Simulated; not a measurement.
`CBCC[SiH3]` + `NBO` → `OBN[SiH3]` + `CBCC`  (ligand exchange at the Si–C bond)

Program: an electronic-structure code. Geometries: PBE0-D4/def2-TZVP. ΔE: electronic, gas phase. CCSD(T)/CBS is the MP2 limit (def2-TZVPP, def2-QZVPP) plus CCSD(T) − MP2 in def2-TZVPP, frozen cores. This one scheme is used for every species. DFT in def2-TZVPP. HSE06 is defined as in plane-wave codes. One conformer a species, not always the lowest.

Is it downhill or uphill in electronic energy at CCSD(T)/CBS, and by how much? (An estimate is asked.)

Computed: Downhill: ΔE = -13.0 kcal/mol.

What do these levels give: LDA (SPW92), PBE-D4, B97M-V, r2SCANh-D4, HSE06-D4, r2SCANh, r2SCAN0, HSE06, MP2/def2-SVP, SCS-MP2/def2-TZVPP, CCSD(T)/def2-TZVPP, MP2/CBS(def2)? (Estimate.)

The program gave: LDA (SPW92) -11.0, PBE-D4 -10.9, B97M-V -13.6, r2SCANh-D4 -12.8, HSE06-D4 -11.8, r2SCANh -12.9, r2SCAN0 -13.2, HSE06 -12.0, MP2/def2-SVP -13.0, SCS-MP2/def2-TZVPP -13.7, CCSD(T)/def2-TZVPP -13.0, MP2/CBS(def2) -13.0 kcal/mol.

What do rigid-rotor, harmonic-oscillator terms from PBE0-D4/def2-TZVP frequencies (298.15 K, 1 bar) make of the CCSD(T)/CBS value? (Best estimate.)

The calculation gave: ΔZPE = -0.1 kcal/mol, ΔH = -13.2 kcal/mol, ΔS = 4 J/(mol·K), ΔG = -13.5 kcal/mol.

Largest T1 diagnostic among the species: 0.012.

From PBE to PBE0 (25 % exact exchange), in def2-TZVPP and without D4, ΔE moves by −0.9 kcal/mol. Leaving LDA and LC-ωPBE aside and taking each functional with its dispersion term where it has one, the values, not all of them listed here, spread over 3.6 kcal/mol, from BHLYP-D4 to revPBE-D4.

Wall-clock times of runs on species here (7 to 16 atoms): revPBE-D4/def2-TZVPP single point (4 runs), 1.4 to 2.4 s each on 2 to 4 threads; BHLYP-D4/def2-TZVPP single point (4 runs), 1.9 to 3.1 s each on 2 to 4 threads; CCSD(T)/def2-QZVPP single point, 6.5 s on one NVIDIA H100 GPU, with 2 threads; CCSD(T)/def2-TZVPP single point (4 runs), 18 s to 5.4 min each on 2 to 4 threads. The processor was Intel Xeon 6975P-C (where recorded). Some hosts and some GPUs were shared with other jobs. The program was a development build.
